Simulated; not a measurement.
The numbers below are computed, except where a source is named.
All-electron atom: the nobelium ion No+ in [Rn] 5f14 7s1. Code: a radial shooting solver on a logarithmic mesh with Libxc functionals. Model: scalar-relativistic Kohn-Sham, LDA (Slater exchange, Perdew-Wang correlation), spin-polarised, spherical densities, finite nucleus; open shells are filled with parallel spins first (spin-orbit coupling, left out, can overturn this in heavy ions); Fermi nuclear charge, rms radius 5.9 fm (estimated from 0.836 A^(1/3) + 0.57 fm); hard spherical wall at 1.5 bohr.

Normalised radial functions P(r) = r R(r), r in bohr:

| r | 6d down | 7s up |
|---|---|---|
| 0.001059 | 0.0001 | 0.1764 |
| 0.001357 | 0.0001 | 0.1999 |
| 0.001753 | 0.0002 | 0.2243 |
| 0.002264 | 0.0004 | 0.2469 |
| 0.002925 | 0.0008 | 0.2646 |
| 0.003778 | 0.0015 | 0.2731 |
| 0.00488 | 0.0028 | 0.2667 |
| 0.006254 | 0.0053 | 0.2394 |
| 0.008079 | 0.0102 | 0.1822 |
| 0.01044 | 0.0192 | 0.0899 |
| 0.01348 | 0.0356 | -0.0370 |
| 0.01741 | 0.0641 | -0.1856 |
| 0.02249 | 0.1116 | -0.3235 |
| 0.02882 | 0.1824 | -0.3958 |
| 0.03723 | 0.2845 | -0.3441 |
| 0.0481 | 0.4062 | -0.1249 |
| 0.06213 | 0.5115 | 0.2176 |
| 0.08026 | 0.5293 | 0.5082 |
| 0.1037 | 0.3718 | 0.4911 |
| 0.1339 | 0.0019 | 0.0425 |
| 0.1716 | -0.4523 | -0.5487 |
| 0.2217 | -0.7305 | -0.7117 |
| 0.2864 | -0.5033 | -0.0524 |
| 0.3699 | 0.2270 | 0.8493 |
| 0.4778 | 0.9459 | 0.7734 |
| 0.6172 | 0.9278 | -0.5179 |
| 0.7909 | -0.0143 | -1.2375 |
| 1.022 | -1.1984 | 0.2450 |
| 1.32 | -0.9662 | 1.2107 |

6d down (empty): eigenvalue 255.90 eV, 3 radial nodes at r = 0.134, 0.345, 0.789 bohr, <r> = 0.924 bohr, 90 % of the charge inside 1.28 bohr. 7s up: eigenvalue 466.76 eV, 6 radial nodes at r = 0.0126, 0.0531, 0.136, 0.290, 0.564, 0.993 bohr, <r> = 0.910 bohr, 90 % of the charge inside 1.32 bohr.

Run time: the run behind this needed 0.31 s of wall time on one thread (processor not recorded).
